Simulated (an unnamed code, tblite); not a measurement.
Spin states of WCp2(SH)2 (C10H12S2W), formally d², each relaxed with PBE-D4/def2-SVP in the unnamed code. Electronic energies in the gas phase.

In the def2 sets W takes a core potential; there is no spin–orbit coupling. The xTB rows come from tblite. Correlated methods freeze 20 core orbitals; core or outer-core shells of W are correlated, in sets that lack core-valence functions.

Singlet geometry:

| atom | x (Å) | y (Å) | z (Å) |
| --- | --- | --- | --- |
| W1 | -0.249 | 0.025 | -0.015 |
| C2 | 1.565 | -1.343 | 0.028 |
| C3 | 0.876 | -1.618 | -1.211 |
| C4 | -0.353 | -2.273 | -0.856 |
| C5 | -0.442 | -2.353 | 0.553 |
| C6 | 0.725 | -1.751 | 1.131 |
| H7 | 2.584 | -0.950 | 0.117 |
| H8 | 1.254 | -1.467 | -2.229 |
| H9 | -1.136 | -2.575 | -1.559 |
| H10 | -1.305 | -2.725 | 1.114 |
| H11 | 0.969 | -1.704 | 2.198 |
| C12 | 1.508 | 1.428 | 0.810 |
| C13 | 0.258 | 1.853 | 1.341 |
| C14 | -0.543 | 2.296 | 0.222 |
| C15 | 0.240 | 2.163 | -0.975 |
| C16 | 1.494 | 1.613 | -0.615 |
| H17 | 2.336 | 1.011 | 1.395 |
| H18 | -0.037 | 1.867 | 2.395 |
| H19 | -1.569 | 2.671 | 0.278 |
| H20 | -0.099 | 2.390 | -1.991 |
| H21 | 2.293 | 1.335 | -1.314 |
| S22 | -1.892 | 0.142 | -1.814 |
| H23 | -3.085 | 0.079 | -1.129 |
| S24 | -2.158 | -0.061 | 1.493 |
| H25 | -3.235 | -0.055 | 0.633 |

Triplet geometry:

| atom | x (Å) | y (Å) | z (Å) |
| --- | --- | --- | --- |
| W1 | -0.445 | 0.262 | 0.150 |
| C2 | 0.171 | -1.107 | -1.759 |
| C3 | -1.037 | -0.379 | -2.023 |
| C4 | -2.056 | -0.878 | -1.138 |
| C5 | -1.455 | -1.868 | -0.302 |
| C6 | -0.084 | -2.014 | -0.692 |
| H7 | 1.126 | -0.975 | -2.278 |
| H8 | -1.177 | 0.382 | -2.801 |
| H9 | -3.094 | -0.529 | -1.092 |
| H10 | -1.951 | -2.413 | 0.509 |
| H11 | 0.642 | -2.695 | -0.233 |
| C12 | 2.270 | -0.419 | 0.836 |
| C13 | 1.330 | 0.159 | 1.772 |
| C14 | 1.015 | 1.495 | 1.327 |
| C15 | 1.567 | 1.609 | 0.004 |
| C16 | 2.424 | 0.467 | -0.231 |
| H17 | 2.711 | -1.421 | 0.922 |
| H18 | 1.080 | -0.254 | 2.758 |
| H19 | 0.529 | 2.284 | 1.913 |
| H20 | 1.503 | 2.503 | -0.627 |
| H21 | 3.009 | 0.294 | -1.144 |
| S22 | -1.628 | 2.273 | -0.503 |
| H23 | -1.744 | 2.871 | 0.720 |
| S24 | -1.720 | 0.159 | 2.214 |
| H25 | -2.984 | 0.195 | 1.697 |

Only these spin states were relaxed. The triplet has other bonds than the singlet, so the gap mixes isomer and spin.

Second-order perturbation terms are unreliable where d shells bring near-degenerate states, and here MP2/def2-SVP lies more than 0.4 eV from the median of the functionals without such a term.

```tsv
level	triplet − singlet (kcal/mol)	lowest of these	remarks
GFN2-xTB	17.8	singlet	–
PBE0-D4/def2-SVP	23.5	singlet	–
MP2/def2-SVP	39.3	singlet	test for broken spin undecided (singlet)
```

(1) Estimate the rows for GFN1-xTB, HF/def2-SVP, PBE-D4/def2-SVP.

(2) How do the metal–ligand distances follow the spin state?

Results:

(1) 
```csv
level,triplet − singlet (kcal/mol),lowest of these,remarks
GFN1-xTB,33.0,singlet,–
HF/def2-SVP,1.6,singlet,test for broken spin undecided (singlet)
PBE-D4/def2-SVP,24.3,singlet,–
```

The xTB methods have no spin-polarisation term.

(2) 
```tsv
state	donor atoms	mean metal–ligand distance (Å)	range (Å)	Mulliken spin on the metal (PBE0)
singlet	12	2.379	2.27–2.45	0
triplet	12	2.474	2.24–2.90	1.64
```

⟨S²⟩ at PBE0-D4/def2-TZVP: singlet 0.00 (pure 0.00).

Wall times with 25 atoms in the input: PBE-D4/def2-SVP single point in the unnamed code (2 runs), 7 to 14 s each on 4 threads; PBE0-D4/def2-SVP single point in the unnamed code (2 runs), 13 to 24 s each on 4 threads; MP2/def2-SVP single point in the unnamed code (2 runs), 15 to 31 s each on 4 threads; PBE-D4/def2-SVP relaxation in the unnamed code (2 runs), 57 s to 6.1 min each on 4 threads. They ran on Intel Xeon Platinum 8259CL. The times give a sense of scale, and aren't a controlled comparison. The hosts were shared, and the unnamed code was a development build.
